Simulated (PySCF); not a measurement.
The PySCF input:
```python
from pyscf import gto, scf, dft

mol = gto.Mole()
mol.atom = '''
    C    -1.232530   -1.432811    0.241723
    Si   -2.277983   -0.076511   -0.501244
    C    -3.714511    0.592741    0.525165
    C    -2.144431    0.344046   -2.339538
    Te   -0.058015    0.308147    0.939835
    Si    2.102075   -0.212116   -0.486476
    C     3.210141    1.282870   -0.107015
    C     2.725709   -1.861851    0.230392
    C     1.610297   -0.336530   -2.326029
    H    -1.633646   -1.996525    1.070850
    H    -0.668588   -2.070003   -0.422246
    H    -4.639975    0.084083    0.267881
    H    -3.866426    1.655126    0.348116
    H    -3.541926    0.450880    1.589691
    H    -3.054351    0.045548   -2.852527
    H    -1.313601   -0.165777   -2.817970
    H    -2.021262    1.413293   -2.492851
    H     3.369887    1.397752    0.961706
    H     4.184078    1.165701   -0.571943
    H     2.780270    2.209065   -0.478906
    H     2.928683   -1.775318    1.295007
    H     3.646981   -2.170658   -0.254791
    H     2.004084   -2.663924    0.097218
    H     0.938640   -1.168924   -2.516961
    H     1.141138    0.575788   -2.683774
    H     2.497449   -0.499757   -2.930014
'''
mol.basis = 'sto-3g'
mol.charge = 1
mol.spin = 0
mol.verbose = 3
mol.build()

mf = dft.RKS(mol)
mf.xc = 'camb3lyp'
mf.kernel()
```

Task: Predict the HOMO-LUMO gap from CAMB3LYP/STO-3G in PySCF.

Result: 8.80 eV

Task: Give the HOMO energy at the level CAMB3LYP/STO-3G.

Result: -10.68 eV

Task: Estimate the total energy that CAMB3LYP/STO-3G returns for this input.

Result: -7357.534420 Ha

Task: What is the computed number of basis functions (CAMB3LYP/STO-3G)?

Result: 92

Task: Predict the nuclear repulsion energy from CAMB3LYP/STO-3G.

Result: 1200.8728 Eh

Task: Give the Mulliken (on the basis functions themselves) charges in atom order at the level CAMB3LYP/STO-3G.

Result: C1 -0.39, Si2 0.80, C3 -0.40, C4 -0.40, Te5 0.04, Si6 0.75, C7 -0.40, C8 -0.40, C9 -0.40, H10 0.13, H11 0.11, H12 0.12, H13 0.12, H14 0.11, H15 0.12, H16 0.11, H17 0.11, H18 0.10, H19 0.10, H20 0.09, H21 0.10, H22 0.10, H23 0.09, H24 0.08, H25 0.09, H26 0.11
